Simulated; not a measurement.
Isolated molecules relaxed with PBE0-D4/def2-TZVP; ΔE leaves out vibrations. CCSD(T)/CBS adds triple-zeta CCSD(T) − MP2 to the extrapolated MP2 energy (def2 sets, frozen cores). This one scheme is used for every species. DFT in def2-TZVPP. Each species was taken in one conformer, which may not be the lowest.

`NC(S)C[SiH3]` + `OB(O)O` → `OB(O)O[SiH3]` + `CC(N)S`  (ligand exchange at the Si–C bond)

```
       species  PBE-D4 energy (Eh)
`NC(S)C[SiH3]`          -823.63488
      `OB(O)O`          -252.33267
`OB(O)O[SiH3]`          -542.91140
      `CC(N)S`          -533.08565
```

(1) Work out ΔE.

Largest T1 diagnostic among the species: 0.012.

Answers

(1) ΔE = (-542.91140) + (-533.08565) − (-823.63488) − (-252.33267) = -0.02950 Eh = -18.5 kcal/mol. CCSD(T)/CBS gives -22.1 kcal/mol.

In def2-TZVPP, CCSD(T) changes the Hartree–Fock value by +6.5 kcal/mol (the triples alone add +0.9 kcal/mol) and MP2 changes it by +6.6 kcal/mol. The D4 term adds +1.3 kcal/mol with B3LYP and +0.7 kcal/mol with PBE0; it sums over pairs of atoms, weighted by their polarisabilities, and B3LYP, whose exchange is more repulsive, gets the larger term. From PBE to PBE0 (25 % exact exchange), in def2-TZVPP and without D4, ΔE moves by −1.1 kcal/mol.

B3LYP here is the variant with VWN-RPA as its local correlation; programs differ in this.

Wall-clock times of runs on species here (7 to 14 atoms): PBE-D4/def2-TZVPP single point (4 runs), 1.2 to 3.8 s each on 2 to 4 threads; CCSD(T)/def2-TZVPP single point (4 runs), 3.5 s to 13 min each on 2 to 4 threads, plus one NVIDIA H100 GPU for one of the runs. They ran on AMD EPYC 7R13 or Arm Neoverse V1 (where recorded). Some hosts and some GPUs were shared with other jobs. The program was a development build.
